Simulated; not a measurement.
C₄H₃CoGeO₄⁺, that is Co(GeH3)(CO)4 with one electron fewer. Total charge 1; doublet. Geometry r2SCAN-D4/def2-SVP, that of the neutral singlet; atoms count from 1.

Cartesian coordinates in Å:
```
Co 0.1245 0.3155 -0.5479
Ge -0.3417 -0.8655 1.5047
H -0.8159 0.1245 2.5817
H 0.9294 -1.5753 1.9998
H -1.4417 -1.9134 1.2668
C 0.4663 1.1842 -2.0562
O 0.6870 1.7456 -3.0308
C 1.2929 1.1659 0.4841
O 2.0521 1.7209 1.1457
C -1.5922 0.7487 -0.4105
O -2.7032 1.0330 -0.3290
C 0.5367 -1.3156 -1.1164
O 0.8057 -2.3685 -1.4919
```

(1) Estimate the Mulliken populations from the PBE0/def2-SVP orbitals of the program.

(2) Where does the spin sit?

(3) And the Mayer bond orders between bonded heavy atoms (over 0.3)?

## Answers

(1) 
| atom | charge (e) | spin (α − β) | d electrons |
| --- | --- | --- | --- |
| Co1 | -0.97 | 1.10 | 7.51 |
| Ge2 | 0.29 | -0.07 | – |
| H3 | 0.03 | 0.00 | – |
| H4 | 0.03 | 0.00 | – |
| H5 | 0.03 | 0.01 | – |
| C6 | 0.34 | -0.04 | – |
| O7 | 0.07 | 0.01 | – |
| C8 | 0.34 | 0.00 | – |
| O9 | 0.05 | -0.02 | – |
| C10 | 0.33 | -0.05 | – |
| O11 | 0.07 | 0.06 | – |
| C12 | 0.33 | -0.04 | – |
| O13 | 0.07 | 0.05 | – |
Mulliken values and Mayer orders depend strongly on the basis.

(2) Summed by element: Co 1.10, Ge -0.07, H 0.01, C -0.13, O 0.09, of 1 unpaired in all. Largest on single atoms: Co1 1.10, Ge2 -0.07, O11 0.06.

(3) Co1–Ge2 0.71 (2.41 Å); Co1–C6 1.17 (1.77 Å); Co1–C8 1.15 (1.78 Å); Co1–C10 1.05 (1.78 Å); Co1–C12 1.06 (1.78 Å); C6–O7 2.52 (1.15 Å); C8–O9 2.50 (1.15 Å); C10–O11 2.52 (1.15 Å); C12–O13 2.52 (1.15 Å).
